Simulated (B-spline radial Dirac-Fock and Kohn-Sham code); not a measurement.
## Run log: Pu⁷⁺

ΔSCF core binding energies without Breit or QED terms, calculated with an atomic code on a B-spline grid.

Input (task.json):

```json
{"items": [{"Z": 94, "q": 7, "cfg": [[1, 0, 2], [2, 0, 2], [2, 1, 6], [3, 0, 2], [3, 1, 6], [3, 2, 10], [4, 0, 2], [4, 1, 6], [4, 2, 10], [4, 3, 14], [5, 0, 2], [5, 1, 6], [5, 2, 10], [5, 3, 3], [6, 0, 2], [6, 1, 4]], "A": 244, "rrms": 5.8948, "do": "settings", "holes": ["K", "L3", "M5"],
  "settings": [{"rel": "dirac", "method": "pbe,pbe", "nuc": "fermi", "radius_factor": 1.0, "rmax": 45.0, "h": 0.3, "order": 8, "points": 10, "c_factor": 1.0, "maxit": 60, "damp": 0.5, "ndamp": 3, "tol": 1e-08}]}]}
```

Command: `python xray2_run.py task.json out`

Ground-state iterations:

```
iter   energy (Ha)        error
   1   -29641.60857990  4.03e+00
   2   -29653.35648888  6.51e-01
   3   -29658.18650005  1.58e-01
   4   -29658.45109260  4.67e-02
   5   -29658.47214242  1.96e-02
   6   -29658.47630419  3.55e-03
   7   -29658.47641614  1.30e-03
   8   -29658.47643643  2.63e-05
   9   -29658.47643644  1.66e-06
  10   -29658.47643644  4.42e-08
```

The ground state converged in 10 iterations, with total energy -29658.47644 Ha, virial ratio 1.80824 and highest orbital energy -88.20 eV. ΔSCF binding energies: K (1s) 122768.7 eV, L3 (2p3/2) 18163.8 eV, M5 (3d5/2) 3860.3 eV.
